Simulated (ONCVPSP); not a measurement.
## Which change was made? (Es, ONCV)

| Property | Result |
| --- | --- |
| Element | Es (Z = 99) |
| Generator | ONCVPSP 4.0.1 |
| Type | optimised norm-conserving Vanderbilt (ONCV) |
| Functional | PBEsol |
| Relativity | scalar-relativistic |
| Frozen core | [Xe] 4f14 5d10 |
| Valence charge | 21 |
| Reference configuration | 5f10 6s2 6p6 6d1 7s2 |
| Partial waves | 6s+7s: rc 2.00 bohr, ncon 4, nbas 7, qcut 5.9 1/bohr, 3 projectors, debl 2.1 Ha; 6p: rc 2.40 bohr, ncon 4, nbas 8, qcut 4.9 1/bohr, 2 projectors, debl 0.6 Ha; 6d: rc 3.05 bohr, ncon 4, nbas 9, qcut 6.2 1/bohr, 3 projectors, debl 3.1 Ha; 5f: rc 0.90 bohr, ncon 3, nbas 7, qcut 11.5 1/bohr, 2 projectors, debl 0.5 Ha |
| Local potential | polynomial inside 0.60 bohr (lpopt 5, dvloc0 1 Ha) |
| Core correction | Teter function, parameters optimised by the program |

In the p channel the program set the typed energies aside and used -1.018, 0.250 Ha.

Cutoffs, loose and tight: the cutoffs (Ha) at which the residual kinetic energy of the hardest occupied pseudo-wave falls to 1 and 0.1 mHa per electron. They do not see the model core or the augmentation charge, which bear on the density cutoff. Test errors are all-electron minus pseudo excitation energies from the reference, over the configurations 5f11 6s2 6p6 6d0 7s2; 5f11 6s2 6p6 6d0 7s1; 5f11 6s2 6p6 6d0 7s0; 5f11 6s2 6p6 6d0 7s1.5; variants that change the core or the reference have their own tests.

The base gives: outcome: generated, projector energies reset by the program; cutoff, loose: 225 Ha; cutoff, tight: 359 Ha; bound ghosts: s, p, d, f; GHOST(+) flags above zero: s, p; largest test error (meV): -54.

Problem. After one change the result is: outcome: failed: oncvpsp: lschvkbb ERROR 4 3 100. Which change was it?
A. s: qcut 4.1; p: qcut 3.4; d: qcut 4.3; f: qcut 8.1
B. s: qcut 6.8; p: qcut 5.6; d: qcut 7.1; f: qcut 13.2
C. s: qcut 4.7; p: qcut 3.9; d: qcut 5; f: qcut 9.2
D. s: qcut 7.8; p: qcut 6.4; d: qcut 8.2; f: qcut 15.1

Solution. C. The others give: s: qcut 6.8; p: qcut 5.6; d: qcut 7.1; f: qcut 13.2 → outcome: generated, projector energies reset by the program; cutoff, loose: 83 Ha; cutoff, tight: 234 Ha; bound ghosts: s, p, d; GHOST(+) flags above zero: p, d; largest test error (meV): -85 | s: qcut 7.8; p: qcut 6.4; d: qcut 8.2; f: qcut 15.1 → outcome: generated, projector energies reset by the program; cutoff, loose: 91 Ha; cutoff, tight: 105 Ha; bound ghosts: s, p, d; GHOST(+) flags above zero: p, d; largest test error (meV): -33 | s: qcut 4.1; p: qcut 3.4; d: qcut 4.3; f: qcut 8.1 → outcome: failed: ERROR pspot: first pseudo wave function has node, program will stop.

Cost: 5 timed runs behind this (2 unconverged or failed) lasted 2.2 to 15 s of wall time each (median 14 s), on one thread (processor not recorded).
